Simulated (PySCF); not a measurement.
Isomers of C6H12O, one conformer each; single-point electronic energies without zero-point terms and without any empirical dispersion term.

All values: wB97X-D/pcSseg-2 (PySCF, non-relativistic), each on one gas-phase PBE0-D3(BJ)/def2-TZVP geometry that isn't relaxed in the solvent. The solvent is an IEF-PCM continuum (cavity from Bondi-type radii × 1.2). The model holds no explicit solvent molecules, cavitation or dispersion.

| isomer | relative energy, gas (kJ/mol) | dipole (D) |
| --- | --- | --- |
| `OC1CCCCC1` | 0.0 | 1.84 |
| `OCC1CCCC1` | 33.6 | 1.73 |
| `C=COCCCC` | 105.3 | 1.11 |

Task: How do the relative energies look in chloroform (ε = 4.711)?

Result: 
```json
{"isomer": "`OC1CCCCC1`", "relative energy, solvent (kJ/mol)": "0.0", "E(solvent) − E(gas) (kJ/mol)": "-14.2", "dipole in solvent (D)": "2.21"}
{"isomer": "`OCC1CCCC1`", "relative energy, solvent (kJ/mol)": "33.5", "E(solvent) − E(gas) (kJ/mol)": "-14.3", "dipole in solvent (D)": "2.08"}
{"isomer": "`C=COCCCC`", "relative energy, solvent (kJ/mol)": "109.8", "E(solvent) − E(gas) (kJ/mol)": "-9.7", "dipole in solvent (D)": "1.32"}
```

The order is unchanged. Conformers: `[OH:1][CH:2]1[CH2:3][CH2:4][CH2:5][CH2:6][CH2:7]1` with H–O1–C2–C3 -65°, O1–C2–C3–C4 -179°, C2–C3–C4–C5 -55°, C3–C4–C5–C6 55°, C4–C5–C6–C7 -55°; `[OH:1][CH2:2][CH:3]1[CH2:4][CH2:5][CH2:6][CH2:7]1` with H–O1–C2–C3 -61°, O1–C2–C3–C4 -59°, C2–C3–C4–C5 -157°, C3–C4–C5–C6 42°, C4–C5–C6–C7 -35°, C5–C6–C7–C3 14°; `[CH2:1]=[CH:2][O:3][CH2:4][CH2:5][CH2:6][CH3:7]` with C1–C2–O3–C4 0°, C2–O3–C4–C5 180°, O3–C4–C5–C6 179°, C4–C5–C6–C7 180°. The gains span 4.6 kJ/mol, the gas-phase energies 105.3 kJ/mol.

Time and hardware: 6 timed runs behind this (wB97X-D/pcSseg-2 NMR shielding; inputs of 19 atoms) needed 3.6 to 4.4 min of wall time each (median 3.8 min), on 2 threads of Intel Xeon at 2.5 GHz. The hosts were shared with other jobs.
